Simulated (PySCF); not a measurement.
An unknown is described by computed data only.

Formula: C5H6F2Si.

* 13C NMR: chemical shifts (computed TMS as zero) by class: 169.9 (1 C), 152.5 (1 C), 136.0 (1 C), 120.5 (1 C), 84.8 (1 C) ppm [GIAO PBE0/pcSseg-1]
* Dipole: 1.47 D [PBE0/pcSseg-1]
* NMR, other nuclei: isotropic shieldings of nuclei other than C and H, by class: 267 (1 F), 423 (1 F), 395 (1 Si) ppm [GIAO PBE0/pcSseg-1]
* Rotational structure: rotational constants A, B, C: 2.202, 1.596, 0.941 GHz [GFN2-xTB]
* 1H NMR: chemical shifts (computed TMS as zero) by class: 7.02 (1 H), 6.34 (1 H), 5.83 (2 H), 4.79 (2 H) ppm [GIAO PBE0/pcSseg-1]

The electronic properties come from PySCF, for the isolated species, density fitting. Levels stand in brackets. The structure is a single GFN2-xTB conformer in the gas phase; no vibrational or solvent corrections. NMR values are class means; diastereotopic atoms form classes of their own.

Problem. Propose a structure and show how it fits.

Solution. Numbering: `[F:1][CH2:2][C:3]1=[C:4]([F:5])[CH:6]=[CH:7][SiH2:8]1`. Its formula, C5H6F2Si, gives 3 degrees of unsaturation: 1 ring and 2 π bonds in the structure found. 5 carbons fall into 5 classes; from least to most shielded: vinylic C–F carbon [C4] (169.9 ppm), alkene CH carbon [C6] (152.5 ppm), alkene CH carbon [C7] (136.0 ppm), fully substituted alkene carbon [C3] (120.5 ppm), sp3 C–F carbon [C2] (84.8 ppm). Hydrogen classes from least to most shielded: 1 H on an alkene CH carbon, C6 (7.02 ppm), 1 H on an alkene CH carbon, C7 (6.34 ppm), 2 H on an sp3 C–F carbon, C2 (5.83 ppm), 2 H on an SiH2 silicon, Si8 (4.79 ppm). The other shieldings belong to: 267 ppm, vinyl fluorine [F5]; 423 ppm, alkyl fluorine [F1]; 395 ppm, SiH2 silicon [Si8]. The optimised geometry has point group Cs and is an asymmetric top. Structure: `FCC1=C(F)C=C[SiH2]1`. Computed isomers that give other values at the same levels: `C#C[C@@H]([SiH3])/C(F)=C\F` (13C chemical shifts (computed TMS as zero) by class: 163.4 (1 C), 147.7 (1 C), 83.4 (1 C), 77.9 (1 C), 16.2 (1 C) ppm). The assignments are read from this structure; whether some other isomer fits the data as well wasn't checked.

Shape of the structure used: `[F:1][CH2:2][C:3]1=[C:4]([F:5])[CH:6]=[CH:7][SiH2:8]1`: F1–C2–C3–C4 179°.

Of two timed runs behind this (PBE0/pcSseg-1 NMR shielding; inputs of 14 atoms), the shorter took 21 s of wall time and the longer 41 s, on one thread of Arm Neoverse N1 (where recorded). Some hosts were shared, so the times are rough.
